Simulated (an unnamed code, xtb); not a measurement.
One start relaxed at several levels (xtb for GFN2-xTB, else the unnamed code in def2-TZVP; the unnamed code runs restricted): Ge3Se2, start arrangement: square pyramid, atoms in the order Se-Ge-Ge-Ge-Se.

```xyz
5

Se    -0.1996     1.0504    -1.4147
Ge    -1.7588     0.0709     0.2147
Ge    -0.0161    -1.5077     0.9333
Ge     1.5431    -0.5282    -0.6961
Se     0.4316     0.9148     0.9629
```
Charge 0, spin multiplicity 1.

Bonds are judged by distance (1.2 times the sum of covalent radii, 1.32 for bridging hydrogen, 1.5 where pieces are held stiffly; atoms across a flat four-ring of two O, N, S or halogen bridges, and doubly bridged s-block atoms, are not joined).

```json
[
 {"level": "GFN2-xTB", "first stationary point": "minimum", "lowering from it (kcal/mol)": "0.0", "final structure": "network as at the start; three-dimensional, 8 bonds (3 Ge with 3 neighbours, 1 Se with 3 neighbours, 1 Se with 4 neighbours)", "point group": "Cs", "Ge–Ge bonds (Å)": "2.471", "Ge–Se bonds (Å)": "2.508 to 2.828", "lowest mode (cm⁻¹)": "38", "rough cost (core-s, shared machine)": "-"},
 {"level": "B3LYP (VWN5)-D3(BJ)", "first stationary point": "minimum", "lowering from it (kcal/mol)": "0.0", "final structure": "[?]", "point group": "[?]", "Ge–Ge bonds (Å)": "[?]", "Ge–Se bonds (Å)": "[?]", "lowest mode (cm⁻¹)": "[?]", "rough cost (core-s, shared machine)": "500"}
]
```

Problem. Estimate the withheld B3LYP (VWN5)-D3(BJ) entries.

Solution. 
- B3LYP (VWN5)-D3(BJ), final structure: three-dimensional, 8 bonds (2 Ge with 3 neighbours, 1 Ge with 4 neighbours, 2 Se with 3 neighbours)
- B3LYP (VWN5)-D3(BJ), point group: C2v
- B3LYP (VWN5)-D3(BJ), Ge–Ge bonds (Å): 2.686
- B3LYP (VWN5)-D3(BJ), Ge–Se bonds (Å): 2.506 to 2.664
- B3LYP (VWN5)-D3(BJ), lowest mode (cm⁻¹): 107

The multiplicity was held at 1; other spin states were not compared, and one may lie lower.
GFN2-xTB: Another start of this set ends 38.8 kcal/mol lower at this level ([Se]1[Ge]2=[Ge]3[Se][Ge]123; Cs).
